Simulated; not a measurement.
Reactions of CH7GaGe, SMILES `[GaH2][CH2][GeH3]`.

Program: an electronic-structure code. Geometries: PBE0-D4/def2-TZVP. ΔE: electronic, gas phase. CCSD(T)/CBS adds triple-zeta CCSD(T) − MP2 to the extrapolated MP2 energy (def2 sets, frozen cores). This one scheme is used for every species, atoms too. DFT in def2-TZVPP. B3LYP here is the variant with VWN-RPA as its local correlation; programs differ in this. Open shells (•) are unrestricted, without spin–orbit coupling. Spin–orbit coupling would lower the free atoms: a little for C; clearly for Ga, Ge. Elements past krypton have def2 core potentials. For Ga, Ge, In outer-core shells are correlated without core-valence functions, so the limit isn't a true one: a few kJ/mol of doubt a bond, and 10 to 20 or more in all where bonds break to atoms. Scalar relativity is left out up to krypton. One conformer a species, not always the lowest.

```tsv
reaction	B3LYP-D4 (eV)	B2PLYP (eV)
`[GaH2][CH2][GeH3]` → `[CH2][GeH3]`• + `[GaH2]`•	3.30	3.36
`[GaH2][CH2][GeH3]` + `SC1=NC1` → `[GaH2][C]1=NC1` + `S[CH2][GeH3]`	0.23	0.22
`[GaH2][CH2][GeH3]` + `N=C([SiH3])Cl` → `N=[C](Cl)[GeH3]` + `[SiH3][CH2][GaH2]`	0.06	0.07
`[GaH2][CH2][GeH3]` + H₂S → `[SH][GaH2]` + `[CH3][GeH3]`	-1.14	-1.16
`[GaH2][CH2][GeH3]` + `[CH3][In]([NH2])[OH]` → `[CH3][In]([NH2])[GeH3]` + `O[CH2][GaH2]`	0.85	0.94
`[GaH2][CH2][GeH3]` + `N[SiH2]S` → `N[SiH2][S][GeH3]` + `[CH3][GaH2]`	-0.62	-0.60
`[GaH2][CH2][GeH3]` + `N[SiH](O)O` → `O[SiH](O)[NH][GeH3]` + `[CH3][GaH2]`	-0.19	-0.17
`[GaH2][CH2][GeH3]` → C• + Ga• + Ge• + 7 H•	29.38	29.17
`[GaH2][CH2][GeH3]` → `[CH2]` (triplet) + `[GaH2][GeH3]`	4.26	4.29
`[GaH2][CH2][GeH3]` + `CO[CH2][AlH][CH3]` → `[CH3][AlH][CH2][GeH3]` + `CO[CH2][GaH2]`	-0.06	-0.08
```

Problem. Give the CCSD(T)/CBS values in the same order. (Best estimate.)

Solution. The program gave: 3.68, 0.18, 0.06, -1.07, 1.04, -0.56, -0.12, 29.80, 4.47, -0.06 eV.

Largest T1 diagnostic: 0.015, for `[GaH2]`•.

Wall-clock times of runs on species here (3 to 14 atoms): PBE0-D4/def2-TZVPP single point (25 runs), 0.25 to 11 s each on 2 to 4 threads, plus one NVIDIA H100 GPU for 2 of the runs; PBE0-D4/def2-TZVP vibrational analysis (22 runs), 1.9 s to 6.4 min each on 2 to 4 threads, plus one NVIDIA H100 GPU for one of the runs. They ran on various AMD EPYC, Arm Neoverse and Intel Xeon processors (where recorded). Some hosts and some GPUs were shared with other jobs. The program was a development build.
